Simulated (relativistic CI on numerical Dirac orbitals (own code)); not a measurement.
**Inner-shell lines of Tl LXVIII**

Method of calculation: Dirac-Coulomb-Breit CI, separate exchange-only KLI orbitals for each configuration, model QED (radiative potential, 1s self-energy scaled to tabulated hydrogen-like ionisation energies), unscaled Slater integrals (own radial code, finite nucleus).

Configurations in the expansion (outside the closed core 1s2 2p6): 2s2.3s2.3p2, 2s.3s2.3p3, 2s.3s2.3p2.4p, 2s.3s.3p3.4p, 2s2.3s.3p3, 2s.3s.3p4. Levels of other configurations are missing.

The table holds the strongest lines. The upper levels have an inner-shell vacancy. Auger decay, open to those above the ionisation limit, is not computed, and radiative decays to configurations outside the model are missing too. Absolute energies can be off by a few tenths of a per cent, so close lines can change order. LS names give the leading component, which can be well under half, for lower levels too. Brackets number the levels in order of energy.

```tsv
E (eV)	Upper	Lower	A (s⁻¹)	gA (s⁻¹)
12653.9	2s.3s2.3p3 5S°_2 [18]	2s2.3s2.3p2 3P_2 [6]	2.84e+14	1.42e+15
12660.4	2s.3s2.3p3 3P°_2 [16]	2s2.3s2.3p2 1D_2 [3]	4.33e+14	2.17e+15
12662.9	2s.3s2.3p3 3S°_1 [19]	2s2.3s2.3p2 3P_2 [6]	6.01e+14	1.80e+15
12663.1	2s.3s.3p4 3D_3 [34]	2s2.3s.3p3 3P°_2 [14]	5.67e+14	3.97e+15
12667.7	2s.3s2.3p3 1P°_1 [17]	2s2.3s2.3p2 1D_2 [3]	7.53e+14	2.26e+15
12667.8	2s.3s2.3p3 3D°_3 [20]	2s2.3s2.3p2 3P_2 [6]	5.79e+14	4.05e+15
12669.8	2s.3s.3p4 5P_3 [24]	2s2.3s.3p3 5S°_2 [8]	4.67e+14	3.27e+15
12671.2	2s.3s2.3p3 3P°_2 [16]	2s2.3s2.3p2 3P_1 [2]	4.37e+14	2.18e+15
12675.9	2s.3s2.3p3 1D°_2 [21]	2s2.3s2.3p2 3P_2 [6]	3.10e+14	1.55e+15
13200.0	2s.3s.3p4 5P_3 [24]	2s2.3s.3p3 3P°_2 [4]	2.12e+14	1.48e+15
13218.6	2s.3s.3p4 3D_1 [27]	2s2.3s.3p3 3D°_1 [5]	9.62e+14	2.89e+15
13221.5	2s.3s2.3p3 3D°_3 [20]	2s2.3s2.3p2 1D_2 [3]	1.92e+14	1.34e+15
13221.8	2s.3s2.3p3 1P°_1 [17]	2s2.3s2.3p2 3P_0 [1]	7.29e+14	2.19e+15
13225.1	2s.3s.3p4 3P_2 [25]	2s2.3s.3p3 3P°_2 [4]	9.42e+14	4.71e+15
13227.4	2s.3s2.3p3 3S°_1 [19]	2s2.3s2.3p2 3P_1 [2]	9.05e+14	2.72e+15
13228.6	2s.3s.3p4 3D_3 [34]	2s2.3s.3p3 3D°_3 [9]	5.24e+14	3.67e+15
13229.5	2s.3s2.3p3 1D°_2 [21]	2s2.3s2.3p2 1D_2 [3]	9.40e+14	4.70e+15
13239.0	2s.3s2.3p3 3P°_2 [30]	2s2.3s2.3p2 3P_2 [6]	5.69e+14	2.84e+15
13243.9	2s.3s2.3p3 3P°_1 [23]	2s2.3s2.3p2 1D_2 [3]	4.65e+14	1.39e+15
13245.9	2s.3s2.3p3 1P°_1 [31]	2s2.3s2.3p2 3P_2 [6]	9.05e+14	2.71e+15
13248.6	2s.3s.3p4 3S_1 [26]	2s2.3s.3p3 3P°_2 [4]	4.70e+14	1.41e+15
13249.4	2s.3s.3p4 3D_2 [35]	2s2.3s.3p3 3D°_3 [9]	7.59e+14	3.79e+15
16482.3	2s.3s.3p3.4p 3D_3 [55]	2s2.3s.3p3 3P°_2 [4]	2.08e+14	1.45e+15
16506.4	2s.3s.3p3.4p 3D_2 [68]	2s2.3s.3p3 3D°_1 [5]	1.81e+14	9.03e+14
16507.4	2s.3s2.3p2.4p 3D°_3 [50]	2s2.3s2.3p2 1D_2 [3]	2.19e+14	1.53e+15
16509.9	2s.3s2.3p2.4p 5D°_2 [47]	2s2.3s2.3p2 3P_1 [2]	1.73e+14	8.65e+14
16526.9	2s.3s2.3p2.4p 3D°_3 [91]	2s2.3s2.3p2 3P_2 [6]	2.27e+14	1.59e+15
16716.0	2s.3s.3p3.4p 5P_3 [78]	2s2.3s.3p3 3P°_2 [4]	1.89e+14	1.33e+15
16720.0	2s.3s.3p3.4p 3P_1 [79]	2s2.3s.3p3 3P°_2 [4]	3.00e+14	9.00e+14
16733.1	2s.3s2.3p2.4p 3D°_1 [45]	2s2.3s2.3p2 3P_0 [1]	3.27e+14	9.81e+14
16739.5	2s.3s2.3p2.4p 3D°_2 [62]	2s2.3s2.3p2 3P_1 [2]	2.76e+14	1.38e+15
16740.3	2s.3s2.3p2.4p 1F°_3 [70]	2s2.3s2.3p2 1D_2 [3]	3.18e+14	2.23e+15
16750.2	2s.3s2.3p2.4p 3P°_2 [117]	2s2.3s2.3p2 3P_2 [6]	2.59e+14	1.30e+15
16750.9	2s.3s2.3p2.4p 1D°_2 [73]	2s2.3s2.3p2 1D_2 [3]	2.05e+14	1.02e+15
16751.8	2s.3s2.3p2.4p 3D°_3 [119]	2s2.3s2.3p2 3P_2 [6]	2.28e+14	1.60e+15
```

Time and hardware: the run behind this took 0.76 s (wall time) on one thread (processor not recorded).
